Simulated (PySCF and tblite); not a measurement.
Results of a calculation; reference values are marked as such.
C6H6O3, numbered as in [CH3:1][C:2](=[O:3])[c:4]1[cH:5][cH:6][c:7]([OH:8])[o:9]1.

Level: PBE0-D3(BJ)/pcSseg-1//GFN2-xTB, thermal terms from GFN2-xTB, symmetry numbers and mirror pairs counted. Conformers within 2.5 kcal/mol (GFN2-xTB free energy) were kept, 4 at most. GIAO shieldings: PBE0/pcSseg-1. Shifts are against TMS (¹H), TMS (¹³C) at the same level. (PySCF 2.14, tblite 0.8.)

Task: Predict the averaged NMR shifts at 298.15 K.

Result: ¹H: 7.54 (H5, 1H), 5.70 (H6, 1H), 2.30 (H1, 3H) ppm. ¹³C: 185.4 (C2), 166.6 (C7), 149.2 (C4), 128.8 (C5), 91.4 (C6), 28.3 (C1) ppm.

Task: How do the conformers differ?

Result: Torsions listed: O3–C2–C4–O9, O9–C7–O8–H8.
```tsv
conformer	shape	weight %
1	180°, 0°	83.5
2	0°, 0°	16.5
```

```csv
signal,1,2,average
H1,2.30,2.32,2.30
H5,7.62,7.16,7.54
H6,5.73,5.57,5.70
C1,28.5,27.2,28.3
C2,185.5,184.6,185.4
C4,149.7,146.8,149.2
C5,128.7,129.2,128.8
C6,91.7,89.8,91.4
C7,166.3,168.2,166.6
```

Task: Which signal moves most, for its nucleus, between 250 and 350 K through the change of populations alone?

Result: H5: 7.56 ppm at 250 K, 7.54 ppm at 298.15 K, 7.53 ppm at 350 K.

Other tautomers (keto or thione forms) aren't considered and may dominate. H on N, O and S are left out: they exchange, and hydrogen bonds move them by several ppm. Shifts are unscaled: against experiment ¹³C can be off by 15 ppm or more and ¹H by 0.8 ppm.


Conformer gaps in pcSseg-1 on xTB geometries can be 2 kcal/mol off for S=O, P=O and other polar bonds.

Time and hardware: the run behind this (15 atoms in its input) took 2 min (wall time) on one thread of Intel Xeon Platinum 8488C. The host was shared with other jobs, which can slow a run.
